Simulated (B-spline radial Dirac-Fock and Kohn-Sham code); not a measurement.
**Auger decay of the N7 hole in Cf³⁺**

System: Cf³⁺ in the configuration 1s2 2s2 2p6 3s2 3p6 3d10 4s2 4p6 4d10 4f14 5s2 5p6 5d10 5f9 6s2 6p6.

Level of theory: one-electron (LDA, Dirac) transition rates at Dirac-Fock energies; a radial B-spline solver. Kinetic energies are configuration averages from the vacuum level; the two-hole energies are estimated from single-hole states.

```
transition  kinetic energy (eV)  width (meV)  share (%)
   N7-O1O7                45.78         49.3        7.0
   N7-O3O4                65.76         57.8        8.2
   N7-O3O5                79.93          126       17.8
   N7-O2O7                125.2         44.5        6.3
   N7-O3O7                208.8         79.9       11.3
   N7-O4O7                327.6         69.8        9.9
   N7-O5O7                340.8         93.2       13.2
   N7-O7P3                455.5         11.7        1.7
   N7-O6O7                467.5         42.7        6.1
   N7-O7O7                469.3         44.6        6.3
```

The listed channels hold 88 % of the non-radiative rate. Summed by principal shells, of 0.706 eV in all: NOO 92.4 %, NOP 7.5 %.

Values without a named source are computed, but for edge energies of neutral atoms, which are taken from tables.
